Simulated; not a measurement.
Reactions of C2H9NOSi (`CCO[SiH2]N`).

Computed with an electronic-structure code on PBE0-D4/def2-TZVP structures; ΔE is electronic, products minus reactants. CBS: MP2 limit from def2 TZ/QZ plus the TZ coupled-cluster correction, frozen cores. This one scheme is used for every species. Functionals use def2-TZVPP. Elements past krypton have def2 core potentials. For Br, Ge, Sn outer-core shells are correlated without core-valence functions, which leaves a few kJ/mol of doubt a bond. Scalar relativity is left out up to krypton. Each species was taken in one conformer, which may not be the lowest.

```
                                                                  reaction  CCSD(T)/CBS(def2) (eV)
`CCO[SiH2]N` + `[OH][SnH]([OH])[Br]` → `C[O][SnH]([OH])[Br]` + `CO[SiH2]N`                    0.75
        `CCO[SiH2]N` + `CCCC(C)CC` → `CC[C@@H](C)[C@H](C)CC` + `CO[SiH2]N`                    0.14
                               `CCO[SiH2]N` + `BO` → `BO[SiH2]N` + ethanol                    0.07
                `CCO[SiH2]N` + `[OH][SnH3]` → `N[SiH2][O][SnH3]` + ethanol                   -0.21
                             `CCO[SiH2]N` + `OCO` → `N[SiH2]OCO` + ethanol                       ?
                                   `CCO[SiH2]N` + H₂ → `N[SiH3]` + ethanol                       ?
       `CCO[SiH2]N` + `C[NH][AlH][Cl]` → `CCO[SiH2]Cl` + `C[NH][AlH][NH2]`                    0.40
   `CCO[SiH2]N` + `C[SiH2][GeH2][SH]` → `N[SiH2][GeH2][SH]` + `CCO[SiH2]C`                    0.26
```

(1) Fill in the missing values. (An estimate is asked.)

Largest T1 diagnostic: 0.014, for `BO`.

Answers

(1) Computed: `CCO[SiH2]N` + `OCO` → `N[SiH2]OCO` + ethanol: +0.09 eV; `CCO[SiH2]N` + H₂ → `N[SiH3]` + ethanol: +0.99 eV.

Wall-clock times of runs on species here (2 to 26 atoms): PBE0-D4/def2-TZVPP single point (21 runs), 0.05 to 7 s each on 2 to 6 threads, plus one NVIDIA H100 GPU for 3 of the runs; PBE0-D4/def2-TZVP vibrational analysis (11 runs), 0.15 s to 5.1 min each on 2 to 4 threads, plus one NVIDIA H100 GPU for one of the runs. They ran on various AMD EPYC, Arm Neoverse and Intel Xeon processors (where recorded). Some hosts and some GPUs were shared with other jobs. The program was a development build.
